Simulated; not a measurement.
Valence configurations of No3+ (all share [Rn]). Calculated with a radial shooting solver on a logarithmic mesh with Libxc functionals: Dirac Kohn-Sham, BLYP, spin-unpolarised, spherical densities, finite nucleus; open shells fill j = l - 1/2 first; Fermi nuclear charge, rms radius 5.9 fm (estimated from 0.836 A^(1/3) + 0.57 fm). Energies are relative to 5f13; eigenvalues in eV.

| valence | E (eV) | e(5f5/2) | e(5f7/2) | e(6d3/2) | e(7p1/2) | e(7s1/2) |
|---|---|---|---|---|---|---|
| 5f13 | 0.000 | -37.454 | -34.991 | - | - | - |
| 5f12 7s1 | 12.033 | -44.563 | -41.987 | - | - | -27.371 |
| 5f12 6d1 | 12.150 | -42.375 | -39.806 | -26.046 | - | - |
| 5f12 7p1 | 17.977 | -45.553 | -42.974 | - | -21.970 | - |
| 5f11 6d1 7s1 | 28.201 | -49.688 | -47.007 | -29.132 | - | -28.240 |
| 5f11 7s1 7p1 | 35.725 | -53.006 | -50.314 | - | -23.387 | -29.781 |
| 5f11 7p2 | 42.154 | -53.951 | -51.257 | - | -23.845 | - |
| 5f10 6d1 7p2 | 63.011 | -59.201 | -56.401 | -33.771 | -24.414 | - |
| 5f10 7s1 7p2 | 66.000 | -61.670 | -58.861 | - | -25.185 | -32.062 |
| 5f8 6d1 7s2 7p2 | 125.81 | -75.153 | -72.123 | -40.267 | -26.975 | -34.456 |

NIST lists [Rn] 5f13 as the ground configuration; this level of theory agrees among the configurations tried. The energies are those of spherical spin-averaged densities, not of single terms.

Time and hardware: 10 timed runs behind this took 0.26 to 0.29 s of wall time each (median 0.27 s), on one thread (processor not recorded).
